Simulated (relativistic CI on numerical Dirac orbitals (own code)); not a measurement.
# Inner-shell lines of Cs⁴⁰⁺

These numbers are calculated, not measured: Dirac-Coulomb-Breit CI, KLI orbitals optimised for each configuration, model QED, valence Slater integrals scaled by 0.85 (own radial code, finite nucleus).

Configurations in the expansion (outside the closed core 1s2 2s2): 2p6 3s2 3p3, 2p5 3s2 3p3 3d, 2p5 3s2 3p3 4s, 2p5 3s2 3p3 4d, 2p6 3s 3p4, 2p5 3s 3p4 4s. Levels of other configurations are missing.

The table holds the strongest lines. The upper levels have an inner-shell vacancy. Auger decay, open to those above the ionisation limit, is not computed, and radiative decays to configurations outside the model are missing too. Absolute energies can be off by a few tenths of a per cent, and at this charge the scaling can make term splittings too narrow, so close lines can change order. LS names give the leading component, which can be well under half, for lower levels too. Brackets number the levels in order of energy.

```csv
λ (Å),Upper,Lower,A (s⁻¹),gA (s⁻¹)
2.68901,2p5 3s2 3p3 3d 4P_5/2 [91],2p6 3s2 3p3 4S°_3/2 [2],2.29e+14,1.37e+15
2.68634,2p5 3s2 3p3 3d 2D_3/2 [37],2p6 3s2 3p3 2P°_3/2 [1],5.30e+14,2.12e+15
2.68632,2p5 3s2 3p3 3d 2D_5/2 [139],2p6 3s2 3p3 2P°_3/2 [5],5.06e+14,3.04e+15
2.68612,2p5 3s2 3p3 3d 2D_5/2 [38],2p6 3s2 3p3 2P°_3/2 [1],4.29e+14,2.57e+15
2.68521,2p5 3s2 3p3 3d 2F_7/2 [106],2p6 3s2 3p3 2D°_5/2 [3],3.01e+14,2.41e+15
2.68453,2p5 3s2 3p3 3d 2D_3/2 [112],2p6 3s2 3p3 2P°_1/2 [4],5.30e+14,2.12e+15
2.68399,2p5 3s2 3p3 3d 2P_1/2 [113],2p6 3s2 3p3 2P°_1/2 [4],6.58e+14,1.32e+15
2.68382,2p5 3s2 3p3 3d 4P_1/2 [39],2p6 3s2 3p3 2P°_3/2 [1],5.83e+14,1.17e+15
2.68358,2p5 3s2 3p3 3d 4P_5/2 [102],2p6 3s2 3p3 4S°_3/2 [2],2.03e+14,1.22e+15
2.68232,2p5 3s2 3p3 3d 2D_5/2 [110],2p6 3s2 3p3 2D°_5/2 [3],4.74e+14,2.85e+15
2.68179,2p5 3s2 3p3 3d 2D_3/2 [105],2p6 3s2 3p3 4S°_3/2 [2],3.50e+14,1.40e+15
2.68174,2p5 3s2 3p3 3d 2D_3/2 [141],2p6 3s2 3p3 2P°_3/2 [5],6.29e+14,2.52e+15
2.68153,2p5 3s2 3p3 3d 2P_3/2 [111],2p6 3s2 3p3 2D°_5/2 [3],4.84e+14,1.93e+15
2.67807,2p5 3s2 3p3 3d 2F_7/2 [114],2p6 3s2 3p3 2D°_5/2 [3],1.80e+14,1.44e+15
2.50914,2p5 3s2 3p3 3d 2F_7/2 [174],2p6 3s2 3p3 2D°_5/2 [3],2.99e+14,2.40e+15
2.50826,2p5 3s2 3p3 3d 2D_3/2 [149],2p6 3s2 3p3 2P°_3/2 [1],3.89e+14,1.56e+15
2.50799,2p5 3s2 3p3 3d 2D_5/2 [150],2p6 3s2 3p3 2P°_3/2 [1],3.65e+14,2.19e+15
2.5029,2p5 3s2 3p3 3d 2P_3/2 [212],2p6 3s2 3p3 2P°_3/2 [5],3.48e+14,1.39e+15
2.50264,2p5 3s2 3p3 3d 2D_5/2 [214],2p6 3s2 3p3 2P°_3/2 [5],3.65e+14,2.19e+15
2.50152,2p5 3s2 3p3 3d 4D_5/2 [179],2p6 3s2 3p3 4S°_3/2 [2],2.11e+14,1.27e+15
```

Run time: the run behind this took 0.86 s on one thread (processor not recorded).
